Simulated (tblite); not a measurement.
Compound: C5H11Si2 (doublet state).
Numbering: `[CH:1]#[C:2][C@H:3]([SiH3:4])[CH2:5][CH2:6][SiH2:7]` (hydrogens: H8 on C1; H9 on C3; H10, H11, H12 on Si4; H13, H14 on C5; H15, H16 on C6; H17, H18 on Si7)

Computed geometry: GFN2-xTB, gas phase. This method treats the open shell by occupation alone, without spin polarisation.

**Question.** List the bond lengths, angles and torsions at this level.

**Answer.** 
| bond | length (Å) | order |
| --- | --- | --- |
| C1≡C2 | 1.198 | triple |
| C2–C3 | 1.443 | single |
| C3–Si4 | 1.915 | single |
| C3–C5 | 1.532 | single |
| C5–C6 | 1.526 | single |
| C6–Si7 | 1.899 | single |
| C1–H8 | 1.049 | single |
| C3–H9 | 1.102 | single |
| Si4–H10, Si4–H11, Si4–H12 | 1.464 | single |
| C5–H13 | 1.094 | single |
| C5–H14 | 1.094 | single |
| C6–H15 | 1.095 | single |
| C6–H16 | 1.092 | single |
| Si7–H17, Si7–H18 | 1.459 | single |

Bonds in one row agree within 0.01 Å and their mean is given. Orders are formal, as drawn. A selection of angles:
| angle | degrees |
| --- | --- |
| C2–C1–H8 | 179.1 |
| C1–C2–C3 | 177.9 |
| C2–C3–Si4 | 109.8 |
| C2–C3–C5 | 110.4 |
| C2–C3–H9 | 107.8 |
| Si4–C3–C5 | 112.2 |
| Si4–C3–H9 | 109.1 |
| C5–C3–H9 | 107.4 |
| C3–Si4–H10 | 107.6 |
| C3–Si4–H11 | 109.4 |
| H10–Si4–H11 | 110.1 |
| C3–C5–C6 | 111.8 |
| C3–C5–H13 | 109.1 |
| C3–C5–H14 | 109.2 |
| C6–C5–H13 | 109.7 |
| C6–C5–H14 | 109.5 |
| H13–C5–H14 | 107.5 |
| C5–C6–Si7 | 113.0 |
| C5–C6–H15 | 108.9 |
| C5–C6–H16 | 108.8 |
| Si7–C6–H15 | 109.3 |
| Si7–C6–H16 | 110.0 |
| H15–C6–H16 | 106.6 |
| C6–Si7–H17 | 112.5 |
| H17–Si7–H18 | 113.3 |

Torsions: C2–C3–C5–C6 -65° (synclinal); C3–C5–C6–Si7 -63° (synclinal).

Si7 (silicon bonded to C and 2 H) is pyramidal (angles 113.3°, 113.1° and 112.5°, sum 338.9°, 0.43 Å off the plane of its three neighbours). Of the pairs four or more bonds apart, Si7···H9 is among the closest relative to their van der Waals radii: 2.74 Å, 83 % of the sum of Bondi's values. Si4 (silicon bonded to C and 3 H) is tetrahedral (angles from 107.6° to 110.5°). The 4 C–C bonds span 1.198 Å (C1≡C2, drawn triple) to 1.532 Å (C3–C5, drawn single), a spread of 0.334 Å.

Point group: C1 (no symmetry element, even within 0.4 Å). Its GFN2-xTB frequencies are all real (lowest 43 cm⁻¹). Torsions: C2–C3–C5–C6 -65°, C3–C5–C6–Si7 -63°, C5–C6–Si7–H -60° and 170°. 3 starts were optimised and ended at 0.00, 0.26 and 0.26 kcal/mol (GFN2-xTB); the lowest of these is shown.

Time: 1.1 s of wall time. Hardware: one thread of an Arm Neoverse V1, no GPU, shared host with 64 logical CPUs at a one-minute load of 30. These figures are those of the optimisation.

One conformer stands for the species.
